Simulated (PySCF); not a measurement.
These are ωB97X-D3(BJ)/def2-TZVP // B3LYP-D3(BJ)/def2-TZVP run with PySCF values and carry that method's errors. All species are isolated molecules in the gas phase. One relaxed conformer stands for a flexible species; it need not be the lowest. Delta-SCF ions had no search for a lower state. Excitations are Tamm–Dancoff values on a coarser integration grid. The basis has no diffuse functions, so Rydberg states are missing or too high.

Reference species (SMILES): `C1([Si@H](C=1)[SiH3])C` (neutral, multiplicity 1).

```
Quantity                                        Value
-------------------------------------------  --------
brightest of the four lowest singlets (TDA)   6.58 eV
T1 excitation (TDA)                           4.89 eV
HOMO–LUMO gap                                11.12 eV
vertical ionisation energy (Delta-SCF)        9.21 eV
```

Changed species: `C(=C[SiH2]C)=[SiH2]`.

Question: Give the shifts of the brightest of the four lowest singlets (TDA), T1 excitation (TDA), HOMO–LUMO gap and vertical ionisation energy (Delta-SCF).

Answer: the brightest of the four lowest singlets (TDA) drops by 1.44 eV, to 5.14 eV; the T1 excitation (TDA) decreases by 2.35 eV, to 2.54 eV; the HOMO–LUMO gap decreases by 2.09 eV, to 9.03 eV; the vertical ionisation energy (Delta-SCF) falls by 1.28 eV, to 7.93 eV.
